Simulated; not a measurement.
Ac54+, 35 electrons, occupied as [Ar] 3d10 4s2 4p5 (the NIST ground configuration). Calculated with a radial shooting solver on a logarithmic mesh with Libxc functionals: scalar-relativistic Kohn-Sham, exchange-only LDA, spin-polarised, spherical densities, point nucleus; open shells are filled with parallel spins first (spin-orbit coupling, left out, can overturn this in heavy ions).

Normalised radial functions P(r) = r R(r), r in bohr:

r            4p up
0.0008095   0.0080
0.0009054   0.0095
0.001021    0.0116
0.001151    0.0140
0.001298    0.0170
0.001463    0.0206
0.00165     0.0250
0.00186     0.0303
0.002081    0.0363
0.002346    0.0439
0.002645    0.0531
0.002982    0.0642
0.003362    0.0775
0.003791    0.0934
0.004274    0.1124
0.004781    0.1333
0.00539     0.1597
0.006078    0.1907
0.006853    0.2270
0.007726    0.2691
0.008711    0.3175
0.009822    0.3724
0.01099     0.4297
0.01239     0.4972
0.01397     0.5702
0.01575     0.6470
0.01775     0.7250
0.02002     0.8004
0.02257     0.8680
0.02525     0.9181
0.02846     0.9502
0.03209     0.9508
0.03618     0.9097
0.0408      0.8174
0.046       0.6662
0.05186     0.4522
0.05801     0.1983
0.06541    -0.1212
0.07375    -0.4682
0.08315    -0.8089
0.09375    -1.0995
0.1057     -1.2897
0.1192     -1.3311
0.1333     -1.2029
0.1503     -0.8736
0.1695     -0.3642
0.1911      0.2692
0.2154      0.9368
0.2429      1.5303
0.2739      1.9476
0.3063      2.1168
0.3454      2.0480
0.3894      1.7637
0.4391      1.3535
0.495       0.9216
0.5582      0.5523
0.6293      0.2881
0.7039      0.1369
0.7936      0.0524
0.8948      0.0167
1.009       0.0043

4p up: eigenvalue -3376.3 eV, 2 radial nodes at r = 0.0626, 0.182 bohr, <r> = 0.318 bohr, 90 % of the charge inside 0.453 bohr.

Timing: the calculation behind this took 0.21 s on one thread (processor not recorded).
